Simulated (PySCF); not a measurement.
Computed structure and properties of [Ra(H2O)2]2+

System: [Ra(H2O)2]2+ (singlet); start: template (D2d). Method: PySCF 2.14.0, RKS PBE, Ra CRENBL with ECP78, O def2-SVP, H def2-SVP; non-relativistic Hamiltonian with scalar-relativistic core potentials where named; density fitting; no spin-orbit coupling.

Input of the relaxation:

```python
mol = gto.M(atom='''
Ra     0.00000     0.00000    -0.00000
O     -0.00000     0.00000     2.83000
H      0.54450     0.54450     3.42000
H     -0.54450    -0.54450     3.42000
O      0.00000    -0.00000    -2.83000
H      0.54450    -0.54450    -3.42000
H     -0.54450     0.54450    -3.42000''',
    basis={'Ra': 'CRENBL', 'O': 'def2-SVP', 'H': 'def2-SVP'},
    ecp={'Ra': 'CRENBL'},
    charge=2, spin=0)
mf = dft.RKS(mol, xc='PBE')
mf.grids.atom_grid = (50, 194)
mf = mf.density_fit()  # fitting sets: Ra AutoAux, O def2-universal-JKFIT, H def2-universal-JKFIT
mf.conv_tol = 1e-08; mf.max_cycle = 55
mf.kernel(dm0)  # dm0: converged density of the start geometry
# quasi-Newton relaxation in Cartesian coordinates to a largest gradient under 0.00045 Eh/bohr, steps kept in the point group
```

Run from Python with OMP_NUM_THREADS=2; the lines above give its settings. Where DIIS fails, smearing, a level shift and second-order steps follow.
It took 11 s on 2 threads of Arm Neoverse V2 (shared host), from the converged density of the start.

Course of the relaxation:

```tsv
step	energy above end (eV)	largest force component within the symmetry (eV/Å)
0	0.0487	1.188
1	0.0185	0.297
2	0.0087	0.104
3	0.0035	0.134
4	0.0005	0.093
5	0.0000	0.020
6	0.0000	0.001
```

Relaxed geometry (D2d):

```xyz
7

Ra    0.0000    0.0000    0.0000
O     0.0000    0.0000    2.7404
H     0.5413    0.5413    3.3564
H    -0.5413   -0.5413    3.3564
O     0.0000    0.0000   -2.7404
H     0.5413   -0.5413   -3.3564
H    -0.5413    0.5413   -3.3564
```

```json
{"contact": "Ra1–O2 (H2O)", "Å": "2.740"}
{"contact": "Ra1–O5 (H2O)", "Å": "2.740"}
```

On the finer grid (75, 302):

```json
{"HOMO": "-16.39 eV", "LUMO": "-10.60 eV", "Dipole about the centre of mass": "0.00 D", "Set of Mulliken populations of Ra1 outside the core potential": "s 2.06, p 6.07, d 0.22", "D3(BJ) dispersion energy (not in the energies)": "-0.076 eV"}
```

| atom | Mulliken (e) | Löwdin (e) | spin (e) |
| --- | --- | --- | --- |
| Ra1 | 1.65 | 1.57 | 0.00 |
| O2 | -0.33 | -0.09 | 0.00 |
| H3 | 0.25 | 0.15 | 0.00 |
| H4 | 0.25 | 0.15 | 0.00 |
| O5 | -0.33 | -0.09 | 0.00 |
| H6 | 0.25 | 0.15 | 0.00 |
| H7 | 0.25 | 0.15 | 0.00 |

On the grid (50, 194), as all that follows. Harmonic modes: 2 unstable but soft, so probably a saddle point, though modes this soft are near the noise (counted below −25 cm⁻¹); lowest -37 cm⁻¹ (negative: unstable), highest 3689 cm⁻¹, zero-point energy 1.273 eV.

Taking off one H2O (charge 0, singlet; the rest: singlet) in vacuum, both parts rigid, costs 1.76 eV; the small basis without counterpoise inflates it. Parting with an electron moved from the ligand to the metal can be far cheaper, even downhill.

Rigid scan of H2O along the line from its metal:

distance to O2 (Å), energy (eV) and a bar:
```
     2.44      0.273 ##############################
     2.54      0.104 ###########
     2.64      0.023 ###
     2.74      0.000 
     2.84      0.017 ##
     2.94      0.060 #######
     3.14      0.187 ####################
```

One start shape was tried, so this needn't be the lowest isomer.
